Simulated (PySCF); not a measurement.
The same groups moved round the core (azulene fluoro+boryl). Isolated molecules, 0 K electronic values unless said otherwise. One relaxed conformer stands for each flexible species; it need not be the lowest. Strings in code marks are SMILES. Quantity: electronic energy of isomers of C10H8BF relative to `Bc1ccc2c(F)ccccc1-2` (H–B–C–C torsion 0°). Level 1: PBE-D3(BJ)/def2-TZVP // B3LYP-D3(BJ)/def2-SVP (PySCF). Level 2: TPSSh-D3(BJ)/def2-TZVP // B3LYP-D3(BJ)/def2-SVP (PySCF).

```tsv
case	level 1 (kcal/mol)	level 2 (kcal/mol)
`Bc1c(F)cc2cccccc1-2` (H–B–C–C torsion 180°)	0.3	0.3
`Bc1cc2ccc(F)ccc-2c1` (H–B–C–C torsion 0°)	5.6	5.7
`Bc1cc2ccccc(F)c-2c1` (H–B–C–C torsion 0°)	5.9	withheld
`Bc1cc2cccc(F)cc-2c1` (H–B–C–C torsion 0°)	8.5	8.7
`Bc1ccc2cc(F)cc-2cc1` (H–B–C–C torsion 0°)	9.6	9.8
`Bc1cc(F)ccc2cccc1-2` (H–B–C–C torsion 0°)	11.6	11.6
`Bc1ccc(F)cc2cccc1-2` (H–B–C–C torsion 180°)	12.8	12.8
`Bc1c(F)cccc2cccc1-2` (H–B–C–C torsion 88°)	15.3	15.3
```

**Question.** Fit level 2 = a + b·x to the 7 complete rows by least squares, with x = level 1 in kcal/mol. Give a, b and the rms residual, and predict the withheld value.

**Answer.** Means of the 7 rows: x̄ = 9.1, ȳ = 9.1714 kcal/mol. Σ(x − x̄)² = 148.68 and Σ(x − x̄)(y − ȳ) = 148.31, so b = 0.998 and a = ȳ − b·x̄ = 0.09 kcal/mol. The rms residual is 0.09 kcal/mol. At x = 5.9 the line gives 6.0 kcal/mol. The run for `Bc1cc2ccccc(F)c-2c1` (H–B–C–C torsion 0°) gave 6.0 kcal/mol, so the line is off by 0.0 kcal/mol, within twice the rms residual.

Codes: PySCF.
